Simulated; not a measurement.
Spin states of [ZrCl3]+ ([Cl][Zr+]([Cl])[Cl]). Each multiplicity (1, 3) was relaxed separately from this start (or a copy with other small noise):

```xyz
4

Zr     0.1722     0.7161     0.4607
Cl     1.8114    -0.4322    -0.5924
Cl    -0.7869    -1.0604     1.4641
Cl    -1.1967     0.7765    -1.3324
```

Charge 1. Energies are electronic, without zero-point terms. Only these multiplicities were tried. The multiplicity alone is fixed; the spatial state is the one that the search reached.

Question: Which multiplicity is lowest with PBE/def2-TZVP with def2 ECPs (unrestricted), and by how much?

Answer: Singlet < triplet. The singlet lies lowest; the triplet follows 78.5 kcal/mol above it.

```tsv
state	ΔE (kcal/mol)	<S²>	point group	bonding	Hessian
singlet	0.0	0.00	C3v	same bonds, pyramidal, angles summing to 323°	minimum
triplet	78.5	2.00	D3h	same bonds, trigonal planar	very flat minimum (lowest mode 15 cm⁻¹; its symmetry is not resolved)
```

- singlet: distances Zr1–Cl2 2.268 Å, Zr1–Cl3 2.268 Å, Zr1–Cl4 2.268 Å; angles at Zr1 108, 108, 108°.
- triplet: distances Zr1–Cl2 2.367 Å, Zr1–Cl3 2.366 Å, Zr1–Cl4 2.367 Å; angles at Zr1 120, 120, 120°.

Spin–orbit coupling is left out, which matters for heavy atoms.
